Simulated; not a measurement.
Cu(PH3)(OMe) (CH6CuOP). The state is a singlet with charge 0. Geometry PBE0-D4/def2-SVP, basis def2-TZVP.

```
atom    x (Å)    y (Å)    z (Å)
 Cu1  -0.1226   0.5224  -0.0948
  P2  -0.3493   1.9047   1.5329
  H3  -1.2107   1.5654   2.6097
  H4  -0.8452   3.2146   1.2963
  H5   0.7842   2.2671   2.3084
  O6   0.0472  -0.5687  -1.4928
  C7   0.3515  -1.9043  -1.5204
  H8   1.3536  -2.1577  -1.0990
  H9   0.3652  -2.2889  -2.5647
 H10  -0.3739  -2.5547  -0.9755
```

```json
{"run": "A", "HOMO (eV)": "-7.10", "LUMO (eV)": "0.34"}
{"run": "B", "HOMO (eV)": "-5.70", "LUMO (eV)": "-0.72"}
{"run": "C", "HOMO (eV)": "-8.06", "LUMO (eV)": "1.00"}
{"run": "D", "HOMO (eV)": "-4.65", "LUMO (eV)": "-1.34"}
{"run": "E", "HOMO (eV)": "-8.39", "LUMO (eV)": "1.52"}
{"run": "F", "HOMO (eV)": "-5.87", "LUMO (eV)": "-0.59"}
```

LC-ωPBE has ω = 0.4 bohr⁻¹.

The runs used CAM-B3LYP, LC-ωPBE, PBE0, r2SCAN, r2SCAN0, ωB97M-V. Estimate which is which.

A CAM-B3LYP (range-separated); B PBE0 (25 % exact exchange); C ωB97M-V (range-separated); D r2SCAN (0 % exact exchange); E LC-ωPBE (range-separated); F r2SCAN0 (25 % exact exchange). Exact exchange lowers occupied and raises empty levels; among semilocal functionals meta-GGAs tend to open the gap a little, and such runs are hard to tell apart. The gap grows from 3.31 eV (r2SCAN) to 9.91 eV (LC-ωPBE).

Cost: 6 timed runs behind this (inputs of 10 atoms) took 4.9 to 15 s of wall time each (median 6.5 s), on 4 threads of AMD EPYC 7571. For example: LC-wPBE/def2-TZVP single point, 4.9 s; PBE0-D4/def2-TZVP single point, 6 s; wB97M-V/def2-TZVP single point, 15 s. Each time covers all that its run computed. The hosts were shared, and the program was a development build.
